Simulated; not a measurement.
Species: Rg24+. Configuration: [Hg] 5f5 6p2 (not the ground configuration). Calculated with a radial shooting solver on a logarithmic mesh with Libxc functionals: scalar-relativistic Kohn-Sham, PBE, spin-unpolarised, spherical densities, finite nucleus; Fermi nuclear charge, rms radius 6.05 fm (estimated from 0.836 A^(1/3) + 0.57 fm).

Normalised radial functions P(r) = r R(r), r in bohr:

r,6p
0.002081,0.0241
0.002403,0.0298
0.002753,0.0363
0.003154,0.0442
0.003642,0.0542
0.004173,0.0656
0.004781,0.0790
0.005521,0.0958
0.006326,0.1142
0.007306,0.1366
0.00837,0.1604
0.009589,0.1866
0.01107,0.2161
0.01269,0.2446
0.01465,0.2736
0.01679,0.2972
0.01923,0.3141
0.02221,0.3201
0.02545,0.3098
0.02916,0.2794
0.03367,0.2209
0.03858,0.1388
0.04455,0.0253
0.05104,-0.0998
0.05848,-0.2290
0.06753,-0.3483
0.07737,-0.4186
0.08864,-0.4227
0.1024,-0.3353
0.1173,-0.1644
0.1355,0.0843
0.1552,0.3318
0.1778,0.5219
0.2053,0.5833
0.2352,0.4622
0.2717,0.1519
0.3113,-0.2397
0.3566,-0.6035
0.4118,-0.8085
0.4718,-0.7306
0.5406,-0.3772
0.6243,0.1966
0.7153,0.7571
0.826,1.1802
0.9464,1.3101
1.084,1.1792
1.252,0.8631
1.435,0.5331
1.644,0.2714
1.898,0.1053
2.175,0.0337
2.511,0.0076
2.877,0.0014

6p: eigenvalue -530.82 eV, 4 radial nodes at r = 0.0458, 0.129, 0.287, 0.596 bohr, <r> = 0.942 bohr, 90 % of the charge inside 1.30 bohr.

Run time: the calculation behind this needed 0.21 s of wall time on one thread (processor not recorded).
